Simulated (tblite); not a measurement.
C₄H₁₁N₃Si₂.
Bonds: C1–Si2, Si2–C3, Si2–N4, N4–N5 (aromatic), N5–N6 (aromatic), N6–C7 (aromatic), C7–C8 (aromatic), C8–Si9, N4–C8 (aromatic). Hydrogens: H10, H11, H12 on C1; H13 on Si2; H14, H15, H16 on C3; H17 on C7; H18, H19, H20 on Si9.

Computed geometry: GFN2-xTB, gas phase.

List the bond lengths, angles and torsions at this level.

| bond | length (pm) |
| --- | --- |
| C1–Si2, Si2–C3 | 189.5 |
| Si2–N4 | 177.3 |
| N4–N5 | 134.0 |
| N5–N6 | 127.5 |
| N6–C7 | 134.4 |
| C7–C8 | 138.4 |
| C8–Si9 | 186.6 |
| N4–C8 | 136.1 |
| C1–H10 and 5 like bonds | 108.6 |
| Si2–H13 | 146.9 |
| C7–H17 | 107.1 |
| Si9–H18, Si9–H19, Si9–H20 | 146.5 |

Bonds in one row agree within 1 pm and their mean is given. A selection of angles:
| angle | degrees |
| --- | --- |
| C1–Si2–C3 | 112.6 |
| C1–Si2–N4 | 105.7 |
| C3–Si2–N4 | 106.6 |
| Si2–N4–N5 | 116.5 |
| Si2–N4–C8 | 134.1 |
| N5–N4–C8 | 109.3 |
| N4–N5–N6 | 109.6 |
| N5–N6–C7 | 108.8 |
| N6–C7–C8 | 108.8 |
| C7–C8–Si9 | 130.0 |
| N4–C8–C7 | 103.5 |
| N4–C8–Si9 | 126.4 |

Dihedral angles: C1–Si2–N4–N5 41° (synclinal). The mirror-image conformer, all signs reversed, is as good.

The 2 N–N bonds span 1.275 Å (N5–N6, aromatic) to 1.340 Å (N4–N5, aromatic), a spread of 0.065 Å. Of the pairs four or more bonds apart, Si9···H13 is among the closest relative to their van der Waals radii: 3.20 Å, 97 % of the sum of Bondi's values. Si9 (SiH3 silicon) is tetrahedral (angles from 107.3° to 110.5°). Si2 (SiH silicon) is distorted tetrahedral (angles from 104.9° to 113.7°). The C–Si distances run from 1.866 Å (C8–Si9, drawn single) to 1.897 Å (Si2–C3, drawn single), a spread of 0.031 Å. The 5-membered ring N4–N5–N6–C7–C8 has internal angles of 103.5° to 109.6°; it is planar, 0.00 Å rms from its mean plane, widest ring torsion 0°. N4 (pyrrole-type nitrogen) is planar (angles 134.1°, 116.5° and 109.3°, sum 359.9°, 0.02 Å off the plane of its three neighbours).

Point group: C1 (no symmetry element, even within 0.4 Å). Its lowest GFN2-xTB frequency is 13i cm⁻¹, too small to tell a flat minimum from a shallow saddle. The numbers are those of one conformer. 3 starts were optimised and ended at 0.00, 0.03 and 0.15 kcal/mol (GFN2-xTB); the lowest of these is shown.
